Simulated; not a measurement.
Neutral uranium, 92 electrons, occupied as [Rn] 5f1 6d2 7s2 7p1 (not the ground configuration).

All-electron calculation, Dirac Kohn-Sham, LDA (Slater exchange, Perdew-Wang correlation), spin-unpolarised, spherical densities, finite nucleus; open shells are shared between the two j in proportion to 2j + 1; Fermi nuclear charge, rms radius 5.8571 fm. Program: a radial shooting solver on a logarithmic mesh with Libxc functionals.

Energy parts (eV):
total: -763292.49
kinetic: 933018.80
electron-nucleus: -1967572.78
Hartree: 283876.85
exchange-correlation: -12615.36

Orbitals (lengths in bohr, moments of r in powers of bohr; <r^-3> diverges for s and p1/2; r(90%) holds 90 % of the orbital's charge):
1s1/2: occ. 2; eigenvalue (eV) -115572.1; <r^4> 1.968e-07; <r> 0.01367; r(90%) 0.0253; small-component weight 1.27e-01
2s1/2: occ. 2; eigenvalue (eV) -21598.24; <r^4> 0.00002669; <r> 0.05659; r(90%) 0.0895; small-component weight 3.00e-02
2p1/2: occ. 2; eigenvalue (eV) -20855.79; <r^4> 0.00001522; <r> 0.04578; r(90%) 0.0775; small-component weight 3.02e-02
2p3/2: occ. 4; eigenvalue (eV) -17033.22; <r^4> 0.00002873; <r> 0.05601; r(90%) 0.0911; <r^-3> 35310; small-component weight 2.55e-02
3s1/2: occ. 2; eigenvalue (eV) -5461.625; <r^4> 0.0009496; <r> 0.1473; r(90%) 0.218; small-component weight 1.03e-02
3p1/2: occ. 2; eigenvalue (eV) -5117.910; <r^4> 0.0008033; <r> 0.1383; r(90%) 0.209; small-component weight 1.03e-02
3p3/2: occ. 4; eigenvalue (eV) -4237.401; <r^4> 0.001276; <r> 0.1567; r(90%) 0.235; <r^-3> 8753; small-component weight 8.89e-03
3d3/2: occ. 4; eigenvalue (eV) -3682.041; <r^4> 0.0008077; <r> 0.1351; r(90%) 0.210; <r^-3> 1559; small-component weight 8.78e-03
3d5/2: occ. 6; eigenvalue (eV) -3503.190; <r^4> 0.0009223; <r> 0.1405; r(90%) 0.217; <r^-3> 1199; small-component weight 8.44e-03
4s1/2: occ. 2; eigenvalue (eV) -1399.870; <r^4> 0.01930; <r> 0.3203; r(90%) 0.459; small-component weight 3.73e-03
4p1/2: occ. 2; eigenvalue (eV) -1244.032; <r^4> 0.01961; <r> 0.3184; r(90%) 0.462; small-component weight 3.64e-03
4p3/2: occ. 4; eigenvalue (eV) -1014.172; <r^4> 0.02994; <r> 0.3551; r(90%) 0.513; <r^-3> 2308; small-component weight 3.11e-03
4d3/2: occ. 4; eigenvalue (eV) -762.9375; <r^4> 0.03142; <r> 0.3518; r(90%) 0.521; <r^-3> 385.7; small-component weight 2.90e-03
4d5/2: occ. 6; eigenvalue (eV) -720.6317; <r^4> 0.03533; <r> 0.3628; r(90%) 0.537; <r^-3> 288.8; small-component weight 2.77e-03
4f5/2: occ. 6; eigenvalue (eV) -390.2455; <r^4> 0.03773; <r> 0.3520; r(90%) 0.546; <r^-3> 71.22; small-component weight 2.43e-03
4f7/2: occ. 8; eigenvalue (eV) -379.2188; <r^4> 0.03993; <r> 0.3574; r(90%) 0.554; <r^-3> 66.65; small-component weight 2.38e-03
5s1/2: occ. 2; eigenvalue (eV) -320.8059; <r^4> 0.3470; <r> 0.6670; r(90%) 0.942; small-component weight 1.21e-03
5p1/2: occ. 2; eigenvalue (eV) -259.9262; <r^4> 0.4156; <r> 0.6933; r(90%) 0.987; small-component weight 1.11e-03
5p3/2: occ. 4; eigenvalue (eV) -204.9844; <r^4> 0.6377; <r> 0.7719; r(90%) 1.10; <r^-3> 550.4; small-component weight 9.33e-04
5d3/2: occ. 4; eigenvalue (eV) -115.0379; <r^4> 1.067; <r> 0.8620; r(90%) 1.25; <r^-3> 76.33; small-component weight 7.44e-04
5d5/2: occ. 6; eigenvalue (eV) -106.8047; <r^4> 1.210; <r> 0.8893; r(90%) 1.29; <r^-3> 56.44; small-component weight 7.05e-04
6s1/2: occ. 2; eigenvalue (eV) -56.0338; <r^4> 7.559; <r> 1.439; r(90%) 2.03; small-component weight 3.13e-04
6p1/2: occ. 2; eigenvalue (eV) -37.5660; <r^4> 11.73; <r> 1.590; r(90%) 2.27; small-component weight 2.57e-04
6p3/2: occ. 4; eigenvalue (eV) -27.5359; <r^4> 19.65; <r> 1.804; r(90%) 2.59; <r^-3> 97.51; small-component weight 2.02e-04
5f5/2: occ. 0.428571; eigenvalue (eV) -12.8642; <r^4> 8.329; <r> 1.309; r(90%) 2.06; <r^-3> 6.862; small-component weight 3.46e-04
5f7/2: occ. 0.571429; eigenvalue (eV) -11.8527; <r^4> 9.212; <r> 1.337; r(90%) 2.11; <r^-3> 6.305; small-component weight 3.33e-04
6d3/2: occ. 0.8; eigenvalue (eV) -6.3926; <r^4> 105.5; <r> 2.599; r(90%) 3.93; <r^-3> 7.671; small-component weight 9.72e-05
7s1/2: occ. 2; eigenvalue (eV) -6.3636; <r^4> 327.6; <r> 3.621; r(90%) 5.24; small-component weight 5.01e-05
6d5/2: occ. 1.2; eigenvalue (eV) -5.5884; <r^4> 130.4; <r> 2.729; r(90%) 4.15; <r^-3> 5.417; small-component weight 8.81e-05
7p1/2: occ. 0.333333; eigenvalue (eV) -2.9196; <r^4> 912.7; <r> 4.586; r(90%) 6.78; small-component weight 2.99e-05
7p3/2: occ. 0.666667; eigenvalue (eV) -1.9967; <r^4> 1729; <r> 5.371; r(90%) 7.96; <r^-3> 8.569; small-component weight 2.15e-05

The highest occupied level is 7p3/2 at -1.997 eV. The density falls to 0.001 e/bohr^3 at r = 5.55 bohr.

Time and hardware: the run behind this took 0.27 s on one thread (processor not recorded).
